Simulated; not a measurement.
Consider the redistribution: `[CH3][In]([CH3])[OH]` + `[OH][Ge][O][SiH3]` → `[CH3][In]([OH])[OH]` + `[CH3][Ge][O][SiH3]`.

Computed with an electronic-structure code on PBE0-D4/def2-TZVP structures; ΔE is electronic, products minus reactants. CBS: MP2 limit from def2 TZ/QZ plus the TZ coupled-cluster correction, frozen cores. DFT in def2-TZVPP. Elements past krypton have def2 core potentials. For Ge, In outer-core shells are correlated without core-valence functions, which leaves a few kJ/mol of doubt a bond. Scalar relativity is left out up to krypton. One conformer a species, not always the lowest.

Question: Is it downhill or uphill in electronic energy at CCSD(T)/CBS, and by how much? (Best estimate.)

Answer: The calculation gave: Uphill: ΔE = +14.8 kcal/mol.

Question: What do these levels give: PBE-D4, r2SCANh-D4, PBE-QIDH, PBE, BLYP, BHLYP, MP2/def2-SVP, CCSD/def2-SVP, HF/def2-TZVPP, CCSD/def2-TZVPP, CCSD(T)/def2-TZVPP, HF/def2-QZVPP? (Estimate.)

Answer: Computed: PBE-D4 16.0, r2SCANh-D4 16.3, PBE-QIDH 16.2, PBE 16.1, BLYP 16.2, BHLYP 16.2, MP2/def2-SVP 15.9, CCSD/def2-SVP 15.7, HF/def2-TZVPP 15.1, CCSD/def2-TZVPP 15.9, CCSD(T)/def2-TZVPP 16.0, HF/def2-QZVPP 15.0 kcal/mol.

Largest T1 diagnostic among the species: 0.016.

In def2-TZVPP, CCSD(T) changes the Hartree–Fock value by +0.9 kcal/mol (the triples alone add +0.1 kcal/mol) and MP2 changes it by +1.7 kcal/mol. At CCSD(T), def2-SVP lies +1.1 kcal/mol from the extrapolated value and def2-TZVPP +1.2 kcal/mol.

Wall-clock times of runs on species here (8 to 11 atoms): PBE-D4/def2-TZVPP single point (4 runs), 1.9 to 4.9 s each; r2SCANh-D4/def2-TZVPP single point (4 runs), 2.5 to 11 s each; PBE0-D4/def2-TZVP relaxation (4 runs), 22 to 70 s each; PBE0-D4/def2-TZVP vibrational analysis (4 runs), 82 s to 7.9 min each. They ran on 2 to 4 threads of Arm Neoverse V1 (where recorded). Some hosts were shared, and the program was a development build.
